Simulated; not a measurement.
# Abstraction of Cl: InHCl2 + C2HF2 → InHCl + C2HClF2

Gas-phase species: InHCl2 `[Cl][InH][Cl]`, singlet; C2HF2 `F/[C]=C\F`, doublet; InHCl `[Cl][InH]`, doublet; C2HClF2 `F/C=C(\F)Cl`, singlet. A radical takes Cl: the energy is the difference in strength between the In–Cl bond broken and the C–Cl bond made.

Shapes, held fixed at every level: PBE0-D4/def2-TZVP. Programs: an electronic-structure code. The zero-point and thermal change to 298 K, harmonic and unscaled (PBE0-D4/def2-TZVP), is +0.2 kJ/mol.

**Question.** Estimate ΔH(298 K) of this reaction.

**Answer.** B2PLYP/def2-TZVPP gives ΔH(298 K) = -21.9 kJ/mol; the levels span -57.8 to +39.4. They disagree on the sign: 1 of 7 are positive. The median of the levels is -21.9. No measured value is set beside it here. Spin contamination: C2HF2 (⟨S²⟩ up to 0.94). Open shells run unrestricted. For atoms past krypton def2 sets carry core potentials with scalar relativity. Outer-core shells of In are correlated, in sets that cover them unevenly. Core time is wall time times threads, on shared x86 and Arm servers, and rough.

| level | kind | ΔH(298 K) (kJ/mol) | core time (sum over the molecules) |
| --- | --- | --- | --- |
| HF/def2-SVP | Hartree–Fock | +39.4 | – |
| SPW92/def2-TZVPP | LDA | -57.8 | 6 s |
| BHLYP-D4/def2-TZVPP | global hybrid | -11.3 | 14 s |
| PBE0-D4/def2-TZVPP | global hybrid | -25.7 | 13 s |
| wB97M-V/def2-TZVPP | range-separated hybrid | -23.3 | 48 s |
| wB97X-V/def2-TZVPP | range-separated hybrid | -14.6 | 36 s |
| B2PLYP/def2-TZVPP | double hybrid | -21.9 | 22 s |

Time and hardware: 32 timed runs behind this (inputs of 3 to 6 atoms) took 0.45 to 53 s of wall time each (median 2.4 s), on 2 threads (processor not recorded). Of these: PBE0-D4/def2-TZVPP single point (4 runs), 1 to 2.6 s each; BHLYP-D4/def2-TZVPP single point (4 runs), 0.95 to 2.5 s each; wB97M-V/def2-TZVPP single point (4 runs), 3 to 9 s each; PBE0-D4/def2-TZVP vibrational analysis (4 runs), 14 to 53 s each. Each time covers all that its run computed. The program was a development build.
